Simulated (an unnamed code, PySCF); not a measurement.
Molecule: InCl$_{2}$, net charge 1, singlet state. 
Coordinates optimised at B3LYP-D3(BJ)/def2-TZVP (unnamed code):
```
In
Cl 1 2.2242
Cl 1 2.2242 2 180.00
```
Charge +1, spin multiplicity 1.

Quantity: vertical triplet-singlet gap (E(triplet) - E(singlet); each state is the SCF solution reached for its spin), in kcal/mol. Correlated levels leave the core frozen; radicals and triplets are spin-unrestricted; no spin-orbit term is included. The frozen core is the preceding noble-gas configuration, with the filled d and f shells of earlier blocks. Past Kr the def2 sets carry scalar-relativistic core potentials. CBS marks a two-point X^-3 extrapolation of the correlation energy; Hartree-Fock from the larger set. [CCSD(T)-MP2]/basis is that difference in the basis named.

```tsv
level	program	vertical triplet-singlet gap (kcal/mol)
HF/def2-SVPD	unnamed code	___
HF/def2-TZVPPD	unnamed code	___
HF/def2-QZVPPD	unnamed code	___
SVWN5/def2-TZVPD	unnamed code	81.5
PBE/def2-TZVPD	unnamed code	82.4
r2SCAN/def2-TZVPD	unnamed code	86.7
M06-2X/def2-TZVPD	PySCF	104.4
wB97M-V/def2-TZVPD	unnamed code	___
B2PLYP/def2-TZVPD	unnamed code	103.4
MP2/def2-TZVPPD	unnamed code	115.6
RI-MP2/def2-TZVPPD	unnamed code	115.6
RI-MP2/def2-QZVPPD	unnamed code	117.0
CCSD/def2-SVPD	unnamed code	___
RI-MP2/CBS(def2-TZVPPD,def2-QZVPPD)+[CCSD(T)-MP2]/def2-SVPD	unnamed code	113.5
RI-MP2/CBS(def2-TZVPPD,def2-QZVPPD)+[CCSD(T)-MP2]/def2-TZVPPD	unnamed code	113.5
```

What belongs in the gaps?


- HF/def2-SVPD, vertical triplet-singlet gap (kcal/mol): 97.4
- HF/def2-TZVPPD, vertical triplet-singlet gap (kcal/mol): 96.6
- HF/def2-QZVPPD, vertical triplet-singlet gap (kcal/mol): 96.8
- wB97M-V/def2-TZVPD, vertical triplet-singlet gap (kcal/mol): 105.6
- CCSD/def2-SVPD, vertical triplet-singlet gap (kcal/mol): 109.1
